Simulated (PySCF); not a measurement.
AlMe2(guanMe), C₇H₁₈AlN₃.
SMILES: `CN(C)C1[N](C)[Al]([CH3])([CH3])<-[N]=1C`

The closed-shell ground state was solved at several levels (PySCF, density fitting, gas phase, non-relativistic). One conformer (not necessarily the lowest) at the PBE0-D3(BJ)/def2-SVP geometry, without solvent, vibrations or thermal averaging.

```json
{"level": "B3LYP/pcSseg-1 (pcSseg-2 on Al)", "basis functions": "303", "HOMO (eV)": "-6.07", "LUMO (eV)": "0.46", "gap (eV)": "6.53", "dipole (D)": "4.96"}
{"level": "PBE/pcSseg-1 (pcSseg-2 on Al)", "basis functions": "303", "HOMO (eV)": "-5.04", "LUMO (eV)": "-0.24", "gap (eV)": "4.80", "dipole (D)": "4.79"}
{"level": "CAM-B3LYP/def2-SVPD", "basis functions": "368", "HOMO (eV)": "-7.68", "LUMO (eV)": "0.76", "gap (eV)": "8.44", "dipole (D)": "4.93"}
```

Estimate the row for PBE0/pcSseg-1 (pcSseg-2 on Al), a basis of 303 functions; the other rows only guide the guess.

HOMO -6.29 eV, LUMO 0.71 eV, gap 7.00 eV, dipole 4.97 D.

Over all these levels, which gives the widest orbital gap and which the narrowest?

CAM-B3LYP/def2-SVPD (range-separated hybrid) has the widest, 8.44 eV, and PBE/pcSseg-1 (pcSseg-2 on Al) (GGA) the narrowest, 4.80 eV. Functional and basis both differ between the two, so the spread mixes both effects.

In the pcSseg-1 (pcSseg-2 on Al) basis, how does the gap go with the fixed share of exact exchange?

PBE (0 %) 4.80 eV; B3LYP (20 %) 6.53 eV; PBE0 (25 %) 7.00 eV. Each rise in the share widens the gap here.

How far do the dipole and the HOMO energy spread over the levels?

The dipole runs from 4.79 to 4.97 D (mean 4.91 D) and the HOMO from -7.68 to -5.04 eV.

Wall-clock times with 29 atoms in the input: B3LYP/pcSseg-1 Al:pcSseg-2 NMR shielding, 38 s; PBE/pcSseg-1 Al:pcSseg-2 NMR shielding, 49 s; PBE0/pcSseg-1 Al:pcSseg-2 NMR shielding, 54 s; TDDFT CAM-B3LYP/def2-SVPD, 1.9 min. They ran on 2 threads of Intel Xeon 6975P-C. This isn't a like-for-like benchmark. The hosts were shared, so the times are rough.
